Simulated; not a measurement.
Isomers of C$_{2}$H$_{5}$CuN$_{2}$ (singlet), relaxed with r2SCAN-D4/def2-SVP; total energies from the program at CAM-B3LYP-D4/def2-TZVP.

```csv
isomer,description,energy (Eh)
A,Cu(CNMe)(NH2) (C2H5CuN2),-1829.33101
B,Cu(NCMe)(NH2) (C2H5CuN2),-1829.35096
```

**Question.** Work out the relative energies (1 Eh = 2625.5 kJ/mol) and the Boltzmann populations at 800 K from electronic energies alone (R = 8.314 J/mol/K).

**Answer.** ΔE: A 52.4, B 0.0 kJ/mol. RT = 6.65 kJ/mol. Factors exp(−ΔE/RT): A 0.000378, B 1; sum 1.000. Populations: A 0.0 %, B 100.0 %. Zero-point energy, vibrational entropy and symmetry numbers are left out and can shift these; an error of 4 kJ/mol changes a ratio by a factor of 1.8. Over the other density-functional and correlated levels in def2 sets, the gap between B and A ranges from 44 to 57 kJ/mol.

Of two timed runs behind this (CAM-B3LYP-D4/def2-TZVP single point; inputs of 10 atoms), the shorter took 6 s of wall time and the longer 7 s, on 2 threads of Arm Neoverse V1. The hosts were shared, so the times are rough. The program was a development build.
